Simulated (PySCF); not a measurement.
# A survey of 29Si NMR shifts

PySCF 2.14 calculation with NMR shieldings at PBE0/pcSseg-1/GIAO and GFN2-xTB structure; non-relativistic, single conformer, gas phase, averaged over atoms made equivalent by symmetry, fast rotation or ring inversion.

Shieldings were converted by a linear fit to measured shifts: 29Si: δ = 279.94 − 0.822σ (rms 8.9 ppm, 72 shifts, 25.8 ppm with the 6 outliers that the fit left out vs TMS, solution or neat liquid). A few per cent of atoms miss by over 2 rms, more outside the fitted compound classes.

Task: Give the 29Si shifts of `[SiH3]C[Si@H](Cl)[SiH2][SiH3]`, `[SiH3][Si]([SiH3])([SiH3])CCl`, `N#Cc1cn([SiH3])cn1`.

Result: 
```
                                       compound                              environment  δ (ppm)
[SiH3:1][CH2:2][Si@H:3]([Cl:4])[SiH2:5][SiH3:6]      Si3: silicon bonded to C, Cl, Si, H     -3.2
[SiH3:1][CH2:2][Si@H:3]([Cl:4])[SiH2:5][SiH3:6]            Si1: silicon bonded to C, 3 H    -69.1
[SiH3:1][CH2:2][Si@H:3]([Cl:4])[SiH2:5][SiH3:6]           Si6: silicon bonded to Si, 3 H   -105.0
[SiH3:1][CH2:2][Si@H:3]([Cl:4])[SiH2:5][SiH3:6]         Si5: silicon bonded to 2 Si, 2 H   -107.9
[SiH3:1][Si:2]([SiH3:3])([SiH3:4])[CH2:5][Cl:6]           Si2: silicon bonded to C, 3 Si    -70.2
[SiH3:1][Si:2]([SiH3:3])([SiH3:4])[CH2:5][Cl:6]  Si1/3/4: silicon bonded to Si, 3 H (×3)    -98.6
                             N#Cc1cn([SiH3])cn1                 silicon bonded to N, 3 H    -49.7
```

Task: Order these by 29Si shift, lowest first.
A. C#CC[C@@H](C)N[SiH3]
B. CC1=C[C@@H]([SiH3])NC1
C. C=C1[SiH2][C@H]1N(C)C
D. C=C=CC[SiH2]NC
E. C=N[C@@H]1C=CCC[Si@@H]1Cl

Result: C (-122.5 ppm, silicon bonded to 2 C, 2 H, in a 3-membered ring), B (-72.6 ppm, silicon bonded to C, 3 H), A (-56.5 ppm, silicon bonded to N, 3 H), D (-37.3 ppm, silicon bonded to C, N, 2 H), E (-1.0 ppm, silicon bonded to 2 C, Cl, H, in a 6-membered ring).

Timing: 8 timed runs behind this (PBE0/pcSseg-1 NMR shielding; inputs of 13 to 19 atoms) took 18 s to 2.3 min of wall time each (median 34 s), on one thread of various Arm Neoverse and Intel Xeon processors. The hosts were shared, so the times are rough.
